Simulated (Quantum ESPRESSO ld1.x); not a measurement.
The numbers below are computed, except where a source is named.
All-electron atom: Po XXXVI in [Kr] 4d10 4f3.

Code: ld1.x of Quantum ESPRESSO 7.5. Model: Dirac Kohn-Sham, BLYP, spin-unpolarised, spherical densities, point nucleus; open shells are shared between the two j in proportion to 2j + 1.

Energy parts (eV):
| part | energy |
|---|---|
| total | -587235 |
| kinetic | 693351 |
| electron-nucleus | -1424459 |
| Hartree | 153494 |
| exchange-correlation | -9621 |

Orbitals (lengths in bohr, moments of r in powers of bohr; <r^-3> diverges for s and p1/2; r(90%) holds 90 % of the orbital's charge):
| orbital | occ. | eigenvalue (eV) | r(90%) | <r^2> | <r> | <r^-3> |
|---|---|---|---|---|---|---|
| 1s1/2 | 2 | -94472.2 | 0.0285 | 0.0003352 | 0.01553 | - |
| 2s1/2 | 2 | -18142.1 | 0.102 | 0.005015 | 0.06465 | - |
| 2p1/2 | 2 | -17488.0 | 0.0887 | 0.003517 | 0.05291 | - |
| 2p3/2 | 4 | -15030.9 | 0.101 | 0.004695 | 0.06209 | 25470 |
| 3s1/2 | 2 | -5416.69 | 0.246 | 0.03220 | 0.1674 | - |
| 3p1/2 | 2 | -5123.73 | 0.238 | 0.02918 | 0.1581 | - |
| 3p3/2 | 4 | -4566.43 | 0.261 | 0.03528 | 0.1744 | 6147 |
| 3d3/2 | 4 | -4091.85 | 0.235 | 0.02679 | 0.1512 | 1079 |
| 3d5/2 | 6 | -3974.22 | 0.241 | 0.02842 | 0.1561 | 871.8 |
| 4s1/2 | 2 | -2176.17 | 0.501 | 0.1397 | 0.3521 | - |
| 4p1/2 | 2 | -2047.57 | 0.503 | 0.1388 | 0.3497 | - |
| 4p3/2 | 4 | -1887.70 | 0.541 | 0.1612 | 0.3773 | 1802 |
| 4d3/2 | 4 | -1681.18 | 0.541 | 0.1563 | 0.3693 | 304.5 |
| 4d5/2 | 6 | -1648.91 | 0.552 | 0.1628 | 0.3772 | 242.7 |
| 4f5/2 | 1.28571 | -1392.83 | 0.529 | 0.1415 | 0.3519 | 62.03 |
| 4f7/2 | 1.71429 | -1383.85 | 0.534 | 0.1440 | 0.3553 | 59.11 |

The highest occupied level is 4f7/2 at -1383.9 eV. For comparison, the ionisation energy in NIST's Atomic Spectra Database is 1440 eV (theoretical). In exact Kohn-Sham theory the highest level is minus the ionisation energy; the functional's error, spin-orbit coupling or QED terms that a run lacks, the filling of open shells and the uncertainty of a tabulated value can all part the two.

Beside tabulated values, note that spin-unpolarised runs miss the spin-polarisation part of the exchange energy of open shells.

Time and hardware: the run behind this took 1.4 s of wall time on one thread (processor not recorded).
